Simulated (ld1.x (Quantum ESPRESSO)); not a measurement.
## Pseudopotential generation for ruthenium: RRKJ, LDA (PZ), fully relativistic.

ld1.x (Quantum ESPRESSO) 7.5 was run on this input:

```
&input
   title='Ru', zed=44., rel=2, dft='PZ', iswitch=3,
   config='[Kr] 4d7.5 5s0.5 5p0', rel_dist='average',
   nld=5, rlderiv=4.55, eminld=-2.0, emaxld=5.0, deld=0.02
 /
 &inputp
   pseudotype=2, tm=.false., lloc=0,
   nlcc=.false.,
   file_pseudopw='Ru.UPF', file_wfcaegen='ae.wfc', file_wfcncgen='nc.wfc', file_beta='beta', file_chi='chi'
 /
3
5P  2  1   0.00   0.00  4.20  4.20  0.0
4D  3  2   7.50   0.00  1.90  1.90  0.0
5S  1  0   0.50   0.00  2.50  2.50  0.0
 &test
   configts(1)='4d7.5 5s0.5 5p0'
 /
```

Command:

```bash
ld1.x < Ru.in > Ru.out
```

Resulting log (shortened: banner, matrices, multipoles, cross overlaps and the repeated all-electron block are left out):

```
Program LD1 v.7.5
     --------------------------- All-electron run ----------------------------

     Ru
     dirac relativistic calculation

     atomic number is 44.00
     dft =PZ   lsd =0 sic =0 latt =0  beta=0.20 tr2=1.0E-14
     Exchange-correlation= PZ
                           (   1   1   0   0   0   0   0)
     mesh =1233 r(mesh) = 101.06970 a.u. xmin = -7.00 dx = 0.01250
     1 Ry =  13.60569312 eV, c = 137.03599908

     n l j   nl                  e(Ry)          e(Ha)          e(eV)
     Spin orbit split results
     1 0 0.5 1S 1( 2.00)     -1609.3032      -804.6516    -21895.6859
     2 0 0.5 2S 1( 2.00)      -231.2967      -115.6483     -3146.9519
     2 1 0.5 2P 1( 2.00)      -213.8548      -106.9274     -2909.6432
     2 1 1.5 2P 1( 4.00)      -204.2474      -102.1237     -2778.9281
     3 0 0.5 3S 1( 2.00)       -40.6034       -20.3017      -552.4373
     3 1 0.5 3P 1( 2.00)       -33.8308       -16.9154      -460.2917
     3 1 1.5 3P 1( 4.00)       -32.1998       -16.0999      -438.1002
     4 0 0.5 4S 1( 2.00)        -5.5099        -2.7549       -74.9658
     4 1 0.5 4P 1( 2.00)        -3.4895        -1.7447       -47.4769
     4 1 1.5 4P 1( 4.00)        -3.2381        -1.6190       -44.0565
     3 2 1.5 3D 1( 4.00)       -20.1639       -10.0820      -274.3445
     3 2 2.5 3D 1( 6.00)       -19.8458        -9.9229      -270.0165
     4 2 1.5 4D 1( 3.00)        -0.3329        -0.1665        -4.5295
     4 2 2.5 4D 1( 4.50)        -0.3101        -0.1551        -4.2196
     5 0 0.5 5S 1( 0.50)        -0.3006        -0.1503        -4.0892
     5 1 0.5 5P 1( 0.00)        -0.0651        -0.0326        -0.8862
     5 1 1.5 5P 1( 0.00)        -0.0576        -0.0288        -0.7833
     Averaged results
     1 0     1S 1( 2.00)     -1609.3032      -804.6516    -21895.6859
     2 0     2S 1( 2.00)      -231.2967      -115.6483     -3146.9519
     2 1     2P 1( 6.00)      -207.4499      -103.7250     -2822.4998
     3 0     3S 1( 2.00)       -40.6034       -20.3017      -552.4373
     3 1     3P 1( 6.00)       -32.7435       -16.3717      -445.4974
     4 0     4S 1( 2.00)        -5.5099        -2.7549       -74.9658
     4 1     4P 1( 6.00)        -3.3219        -1.6609       -45.1966
     3 2     3D 1(10.00)       -19.9731        -9.9865      -271.7477
     4 2     4D 1( 7.50)        -0.3192        -0.1596        -4.3435
     5 0     5S 1( 0.50)        -0.3006        -0.1503        -4.0892
     5 1     5P 1( 0.00)        -0.0601        -0.0300        -0.8176

     final scf error:  4.6E-15 reached in  27 iterations

     Etot =   -9054.146593 Ry,   -4527.073297 Ha, -123187.940040 eV

     Ekin =    9419.319905 Ry,    4709.659952 Ha,  128156.376051 eV
     Encl =  -21916.626436 Ry,  -10958.313218 Ha, -298190.893583 eV
     Eh   =    3701.512264 Ry,    1850.756132 Ha,   50361.639959 eV
     Exc  =    -258.352326 Ry,    -129.176163 Ha,   -3515.062467 eV

     normalization and overlap integrals

     s(1S/1S) =  1.000000  <r> =   0.0335  <r2> =    0.0015  r(max) =   0.0216
     s(2S/2S) =  1.000000  <r> =   0.1455  <r2> =    0.0250  r(max) =   0.1229
     s(2P/2P) =  1.000000  <r> =   0.1237  <r2> =    0.0188  r(max) =   0.0957
     s(2P/2P) =  1.000000  <r> =   0.1285  <r2> =    0.0201  r(max) =   0.0993
     s(3S/3S) =  1.000000  <r> =   0.4032  <r2> =    0.1863  r(max) =   0.3600
     s(3P/3P) =  1.000000  <r> =   0.3962  <r2> =    0.1828  r(max) =   0.3467
     s(3P/3P) =  1.000000  <r> =   0.4069  <r2> =    0.1926  r(max) =   0.3600
     s(4S/4S) =  1.000000  <r> =   1.0189  <r2> =    1.1788  r(max) =   0.9078
     s(4P/4P) =  1.000000  <r> =   1.1086  <r2> =    1.4129  r(max) =   0.9664
     s(4P/4P) =  1.000000  <r> =   1.1410  <r2> =    1.4975  r(max) =   0.9909
     s(3D/3D) =  1.000000  <r> =   0.3824  <r2> =    0.1753  r(max) =   0.2984
     s(3D/3D) =  1.000000  <r> =   0.3859  <r2> =    0.1783  r(max) =   0.3022
     s(4D/4D) =  1.000000  <r> =   1.7421  <r2> =    3.8550  r(max) =   1.2102
     s(4D/4D) =  1.000000  <r> =   1.7758  <r2> =    4.0197  r(max) =   1.2255
     s(5S/5S) =  1.000000  <r> =   3.4212  <r2> =   13.5636  r(max) =   2.7616
     s(5P/5P) =  1.000000  <r> =   5.1740  <r2> =   32.2438  r(max) =   3.8702
     s(5P/5P) =  1.000000  <r> =   5.3925  <r2> =   35.0770  r(max) =   4.0686

     ------------------------ End of All-electron run ------------------------

     --------------------- Generating NC pseudopotential ---------------------

      Generating local pot.: lloc=0, matching radius rcloc =   2.5000

     Fully relativistic calculation: |psi|^2

     Wfc 5P LC norm =  0.99998711 SC norm =  0.00001284 missing  0.00000005

     Wfc 5P LC norm =  0.99998819 SC norm =  0.00001049 missing  0.00000132

     Wfc 4D LC norm =  0.99986030 SC norm =  0.00013969 missing  0.00000001

     Wfc 4D LC norm =  0.99986444 SC norm =  0.00013546 missing  0.00000010

      Wfc   5P  rcut= 4.224  Estimated cut-off energy=        9.78 Ry
      This function has    0 nodes for 0 < r <    4.224

      Wfc   5P  rcut= 4.224  Estimated cut-off energy=        9.75 Ry
      This function has    0 nodes for 0 < r <    4.224

      Wfc   4D  rcut= 1.898  Estimated cut-off energy=       64.88 Ry
      This function has    0 nodes for 0 < r <    1.898

      Wfc   4D  rcut= 1.898  Estimated cut-off energy=       64.84 Ry
      This function has    0 nodes for 0 < r <    1.898

     ------------------- End of pseudopotential generation -------------------

     Computing logarithmic derivative in   4.52483
     Computing logarithmic derivative in   4.52483
     Computing the partial wave expansion
       no projector for channel:   0
     R is outside the sphere for l=    1 j= 0.50
     R is outside the sphere for l=    1 j= 1.50
     R is outside the sphere for l=    2 j= 1.50
     R is outside the sphere for l=    2 j= 2.50

     ---------------------- Testing the pseudopotential ----------------------

     Ru
     dirac relativistic calculation

     atomic number is 44.00   valence charge is  8.00
     dft =PZ   lsd =0 sic =0 latt =0  beta=0.20 tr2=1.0E-14
     mesh =1233 r(mesh) = 101.06970 xmin = -7.00 dx = 0.01250

     n l  j  nl             e AE (Ry)       e PS (Ry)    De AE-PS (Ry)
     3 2 1.5 4D   1( 3.00)       -0.33291       -0.33291       -0.00000
     3 2 2.5 4D   1( 4.50)       -0.31013       -0.31013        0.00000
     1 0 0.5 5S   1( 0.50)       -0.30055       -0.30055        0.00000
     2 1 0.5 5P   1( 0.00)       -0.06514       -0.06514        0.00000
     2 1 1.5 5P   1( 0.00)       -0.05757       -0.05757        0.00000

     eps = 8.4E-15  iter = 12

     Etot =   -9054.146593 Ry,   -4527.073297 Ha, -123187.940040 eV
     Etotps =   -32.300321 Ry,     -16.150161 Ha,    -439.468256 eV

     Ekin =      33.328278 Ry,      16.664139 Ha,     453.454322 eV
     Encl =     -52.249741 Ry,     -26.124871 Ha,    -710.893946 eV
     Ehrt =      31.688662 Ry,      15.844331 Ha,     431.146214 eV
     Ecxc =      -6.290201 Ry,      -3.145101 Ha,     -85.582551 eV
     Epseu=     -38.777319 Ry,     -19.388659 Ha,    -527.592296 eV

     ---------------------- End of pseudopotential test ----------------------
```

Generation and configuration tests took about 2.8 s on one core of a shared server CPU.
